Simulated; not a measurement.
Relaxations of different proposals for one formula. GeH3O4, drawn as [O][Ge]([OH])([OH])[OH]. Multiplicity 2 throughout.

Start A:

```xyz
8

O     -1.6868     0.9619     0.2651
Ge    -0.1701     0.2920     0.2786
O     -0.6113    -0.6933    -1.1427
O      1.1918     1.2429    -0.1448
O      0.2711    -0.7099     1.5805
H     -1.5355    -0.9373    -1.2279
H      1.5240     1.1330    -1.0349
H      1.0170    -1.2896     1.4259
```
Charge 0, spin multiplicity 2.

Calculation: PBE0/def2-TZVP, unrestricted.

|  | start | first stationary point | final structure | point group; torsions O3-Ge2-O4-H7, O3-Ge2-O5-H8 (°) | ΔE (kcal/mol) |
|---|---|---|---|---|---|
| A | torsions set: O3-Ge2-O4-H7 = 0 deg, O3-Ge2-O5-H8 = 60 deg | minimum | same bonds | C1; 33, 105 | 0.0 |
| B | torsions set: O3-Ge2-O4-H7 = 120 deg, O3-Ge2-O5-H8 = 90 deg | minimum | same bonds | C1; 34, 105 | 0.0 |
| C | reference geometry (rough xTB geometry) | minimum | same bonds | C1; 33, 105 | 0.0 |
| D | torsions set: O3-Ge2-O4-H7 = 0 deg, O3-Ge2-O5-H8 = 90 deg | minimum | same bonds | C1; 33, 105 | 0.0 |
| E | flat 2D drawing taken as the geometry | first-order saddle (Cs; mode on H; against the end: sorted bond angles differing by up to 60°) | same bonds | C1; 33, 105 | 0.0 |

A symmetric start tends to keep its symmetry and may stop on a saddle point; such points were followed down their imaginary modes. ΔE is the electronic energy of the final structure above the lowest one found. Bonds are judged by distance (1.2 times the sum of covalent radii, 1.32 for bridging hydrogen, 1.5 where pieces are held stiffly; atoms across a flat four-ring of two O, N, S or halogen bridges, and doubly bridged s-block atoms, are not joined). An optimiser finds the nearest stationary point, so a lower structure may exist.
